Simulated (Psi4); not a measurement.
C₂HCl₂, charge +1, singlet, geometry from GFN2-xTB (a state made from the parent by changing its charge); B97M-V/STO-3G run with Psi4.

The Psi4 input:
```
memory 2 GB

molecule mol {
1 1
Cl    2.128049   -0.174918    0.031815
C     0.623878    0.201282    0.021749
C    -0.594925    0.603038    0.018361
Cl   -2.095495   -0.208691   -0.050065
H    -0.727139    1.695439    0.069579
}

set {
  basis sto-3g
  reference rks
}

energy('b97m-v')
print_variables()
```

What the program printed (banner, timings and long lists left out):

```
   => Loading Basis Set <=

    Name: STO-3G
    Role: ORBITAL
    Keyword: BASIS

         ---------------------------------------------------------
                                   SCF
               by Justin Turney, Rob Parrish, Andy Simmonett
                          and Daniel G. A. Smith
                              RKS Reference
         ---------------------------------------------------------

  ==> Geometry <==

    Molecular point group: c1
    Full point group: C1

    Geometry (in Angstrom), charge = 1, multiplicity = 1:

       Center              X                  Y                   Z               Mass
    ------------   -----------------  -----------------  -----------------  -----------------
         CL           2.120118314469    -0.153286431509     0.032728556469    34.968852682000
         C            0.615947314469     0.222913568491     0.022662556469    12.000000000000
         C           -0.602855685531     0.624669568491     0.019274556469    12.000000000000
         CL          -2.103425685531    -0.187059431509    -0.049151443531    34.968852682000
         H           -0.735069685531     1.717070568491     0.070492556469     1.007825032230

  Running in c1 symmetry.

  Rotational constants: A =      1.63497  B =      0.05244  C =      0.05081 [cm^-1]
  Rotational constants: A =  49015.29234  B =   1572.04549  C =   1523.19281 [MHz]
  Nuclear repulsion =  167.074967567071866

  Charge       = 1
  Multiplicity = 1
  Electrons    = 46
  Nalpha       = 23
  Nbeta        = 23

  ==> Algorithm <==

  SCF Algorithm Type is DF.
  DIIS enabled.
  MOM disabled.
  Fractional occupation disabled.
  Guess Type is SAD.
  Energy threshold   = 1.00e-06
  Density threshold  = 1.00e-06
  Integral threshold = 1.00e-12

  ==> Primary Basis <==

  Basis Set: STO-3G
    Blend: STO-3G
    Number of shells: 17
    Number of basis functions: 29
    Number of Cartesian functions: 29
    Spherical Harmonics?: true
    Max angular momentum: 1

  ==> DFT Potential <==

   => LibXC <=

    Version 7.1.2
    S. Lehtola, C. Steigemann, M. J. T. Oliveira, and M. A. L. Marques,  SoftwareX 7, 1–5 (2018) (10.1016/j.softx.2017.11.002)

   => Composite Functional: B97M-V <=

    B97M-V GGA Exchange-Correlation Functional

    N. Mardirossian and M. Head-Gordon,  J. Chem. Phys. 142, 074111 (2015) (10.1063/1.4907719)

    Deriv               =              1
    GGA                 =           TRUE
    Meta                =           TRUE

[...]
   @DF-RKS iter   4:  -985.73137084503901   -6.82248e-02   2.61815e-03 DIIS/ADIIS
   @DF-RKS iter   5:  -985.73737073929169   -5.99989e-03   1.32523e-03 DIIS/ADIIS
   @DF-RKS iter   6:  -985.73838976408661   -1.01902e-03   2.48432e-04 DIIS/ADIIS
   @DF-RKS iter   7:  -985.73842899143665   -3.92274e-05   2.93413e-05 DIIS
   @DF-RKS iter   8:  -985.73842982999645   -8.38560e-07   3.43059e-06 DIIS
   @DF-RKS iter   9:  -985.73842983739871   -7.40226e-09   4.30719e-07 DIIS
  Energy and wave function converged.

  ==> Post-Iterations <==

   Electrons on quadrature grid:
      Ntotal   =   45.9999985187 ; deviation = -1.481e-06

    Orbital Energies [Eh]
    ---------------------

    Doubly Occupied:

[...]
    Virtual:

[...]
    Final Occupation by Irrep:
              A
    DOCC [    23 ]
    NA   [    23 ]
    NB   [    23 ]

  @DF-RKS Final Energy:  -985.73842983739871

   => Energetics <=

    Nuclear Repulsion Energy =            167.0749675670718659
    One-Electron Energy =               -1676.9464824987414886
    Two-Electron Energy =                 591.0041468308927506
    DFT Exchange-Correlation Energy =     -67.0621319911276430
    Empirical Dispersion Energy =           0.0000000000000000
    VV10 Nonlocal Energy =                  0.1910702545059385
    Total Energy =                       -985.7384298373987122

Computation Completed

Properties will be evaluated at   0.000000,   0.000000,   0.000000 [a0]

Properties computed using the SCF density matrix

 Multipole Moments:

 ------------------------------------------------------------------------------------
     Multipole            Electronic (a.u.)      Nuclear  (a.u.)        Total (a.u.)
 ------------------------------------------------------------------------------------

 L = 1.  Multiply by 2.5417464519 to convert [e a0] to [Debye]
 Dipole X            :          1.6076420           -0.7043864            0.9032556
 Dipole Y            :         -1.1990286            1.9212651            0.7222366
 Dipole Z            :         -0.0284398            0.0811187            0.0526789
 Magnitude           :                                                    1.1577009

 ------------------------------------------------------------------------------------

  Variable Map:
  ----------------------------------------------------------------------------
[...]
  Array Variable Map:
  ----------------------------------------------------------------------------
[...]
[...]
```
